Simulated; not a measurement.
Cm6+, configuration [Rn] 5f4. Calculated with a radial shooting solver on a logarithmic mesh with Libxc functionals: scalar-relativistic Kohn-Sham, r2SCAN, spin-unpolarised, spherical densities, finite nucleus; meta-GGA in the generalised Kohn-Sham scheme; Fermi nuclear charge, rms radius 5.8153 fm.

Unscreened Slater integrals over Kohn-Sham orbitals (cm^-1).

F0(5f,5f): 185730
F2(5f,5f): 94530
F4(5f,5f): 62485
F6(5f,5f): 46151
F0(5f,6p): 147220
F2(5f,6p): 65748
G2(5f,6p): 39476
G4(5f,6p): 30281
F0(5f,6s): 164800
G3(5f,6s): 49778
F0(5f,5d): 210010
F2(5f,5d): 103260
F4(5f,5d): 67606
G1(5f,5d): 124950
G3(5f,5d): 77742
G5(5f,5d): 55701
F0(6p,6p): 130090
F2(6p,6p): 71934
F0(6p,6s): 139580
G1(6p,6s): 88676
F0(6p,5d): 156650
F2(6p,5d): 55028
G1(6p,5d): 16061
G3(6p,5d): 15675
F0(6s,6s): 152910
F0(6s,5d): 178840
G2(6s,5d): 30753
F0(5d,5d): 247920
F2(5d,5d): 131510
F4(5d,5d): 89858

Derived for the open shells (J is the average intra-shell exchange parameter used in DFT+U). 5f: F4/F2 = 0.661, F6/F2 = 0.488, J = (286 F2 + 195 F4 + 250 F6)/6435 = 7888 cm^-1.

The calculation behind this took 5.2 s (wall time) on one thread (processor not recorded).
